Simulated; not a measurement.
Results of a calculation; reference values are marked as such.
Q: Species: Ts. Configuration: [Rn] 5f14 6d10 7s2 7p5 (a chosen configuration; the ground configuration is not known). Code: a radial shooting solver on a logarithmic mesh with Libxc functionals. Model: Dirac Kohn-Sham, RPBE, spin-unpolarised, spherical densities, point nucleus; open shells are shared between the two j in proportion to 2j + 1. Some entries of the table are withheld. Estimate them.

orbital     occ.  eigenvalue (eV)  r(max) (bohr)
1s1/2          2        -219143.1       0.004490
2s1/2          2        -45620.15        0.03120
2p1/2          2        -44168.88        0.01965
2p3/2          4        -29986.42        0.03281
3s1/2          2        -12344.96        0.09106
3p1/2          2        -11721.75        0.08270
3p3/2          4        -8259.016         0.1080
3d3/2          4        -7438.465        0.08130
3d5/2          6        -6891.414        0.08723
4s1/2          2              (1)         0.2026
4p1/2          2        -3323.728         0.1974
4p3/2          4        -2321.966         0.2433
4d3/2          4        -1918.531         0.2293
4d5/2          6        -1767.690         0.2405
4f5/2          6        -1240.257         0.1953
4f7/2          8        -1195.238         0.2000
5s1/2          2        -989.4480         0.4018
5p1/2          2        -859.8683         0.4054
5p3/2          4        -563.7921         0.4898
5d3/2          4              (2)         0.5025
5d5/2          6              (3)         0.5248
6s1/2          2        -206.7549         0.7807
6p1/2          2        -157.8770         0.8152
5f5/2          6        -141.9742         0.5519
5f7/2          8        -132.8507         0.5634
6p3/2          4         -88.6625          1.004
6d3/2          4              (4)            (5)
6d5/2          6              (6)            (7)
7s1/2          2         -24.5439          1.669
7p1/2    1.66667         -12.5272          1.886
7p3/2    3.33333          -4.6806          2.578

A: 
(1) 4s1/2 eigenvalue (eV): -3615.248
(2) 5d3/2 eigenvalue (eV): -389.9342
(3) 5d5/2 eigenvalue (eV): -350.1113
(4) 6d3/2 eigenvalue (eV): -33.8545
(5) 6d3/2 r(max) (bohr): 1.150
(6) 6d5/2 eigenvalue (eV): -27.6402
(7) 6d5/2 r(max) (bohr): 1.214

Run time: the run behind this took 0.35 s (wall time) on one thread (processor not recorded).
